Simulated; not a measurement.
Values are calculated unless marked as measured or tabulated.
Species: the thorium ion Th5+. Configuration: [Hg] 6p5.

Code: a radial shooting solver on a logarithmic mesh with Libxc functionals. Model: Dirac Kohn-Sham, exchange-only PBE, spin-unpolarised, spherical densities, finite nucleus; open shells fill j = l - 1/2 first; Fermi nuclear charge, rms radius 5.7848 fm.

Energy parts (eV):
| part | energy |
|---|---|
| total | -721434.07 |
| kinetic | 872593.00 |
| electron-nucleus | -1847717.58 |
| Hartree | 266001.76 |
| exchange | -12311.25 |

Orbitals (lengths in bohr, moments of r in powers of bohr; r(90%) holds 90 % of the orbital's charge):
orbital  occ.  eigenvalue (eV)  r(90%)   <1/r>  small-component weight
1s1/2       2        -109712.2  0.0261   117.8                1.21e-01
2s1/2       2        -20361.96  0.0924   29.65                2.84e-02
2p1/2       2        -19640.17  0.0801   29.63                2.85e-02
2p3/2       4        -16207.45  0.0933   22.22                2.43e-02
3s1/2       2        -5136.669   0.225   10.82                9.71e-03
3p1/2       2        -4804.694   0.216   10.73                9.67e-03
3p3/2       4        -4018.523   0.241   8.775                8.44e-03
3d3/2       4        -3481.731   0.216   8.679                8.33e-03
3d5/2       6        -3320.350   0.223   8.275                8.02e-03
4s1/2       2        -1325.176   0.475   4.632                3.49e-03
4p1/2       2        -1175.892   0.479   4.524                3.39e-03
4p3/2       4        -973.2475   0.530   3.850                2.92e-03
4d3/2       4        -732.4009   0.540   3.668                2.71e-03
4d5/2       6        -694.9061   0.556   3.526                2.59e-03
4f5/2       6        -378.9834   0.572   3.249                2.25e-03
4f7/2       8        -369.4229   0.580   3.195                2.20e-03
5s1/2       2        -327.0879   0.986   2.036                1.09e-03
5p1/2       2        -270.0983    1.04   1.926                1.00e-03
5p3/2       4        -223.5580    1.15   1.679                8.43e-04
5d3/2       4        -139.7458    1.33   1.457                6.60e-04
5d5/2       6        -132.8648    1.37   1.406                6.26e-04
6s1/2       2         -89.2707    2.12  0.8844                2.82e-04
6p1/2       2         -72.0907    2.34  0.7974                2.35e-04
6p3/2       3         -63.2383    2.59  0.7072                1.95e-04

The highest occupied level is 6p3/2 at -63.238 eV. For comparison, the ionisation energy in NIST's Atomic Spectra Database is 69 eV (theoretical). In exact Kohn-Sham theory the highest level is minus the ionisation energy, but local and semilocal functionals leave it too shallow, through self-interaction and a potential that decays too fast; potentials with the right tail come closer. Summed over all electrons, <r^2> = 42.70 bohr^2, which gives a Langevin (diamagnetic) susceptibility term of -33.8 x 10^-6 cm^3/mol. The electron density at the nucleus is 5.217e+06 e/bohr^3. The density falls to 0.001 e/bohr^3 at r = 3.38 bohr.

Beside tabulated values, note that spin-unpolarised runs miss the spin-polarisation part of the exchange energy of open shells.

The run behind this needed 0.15 s on one thread (processor not recorded).
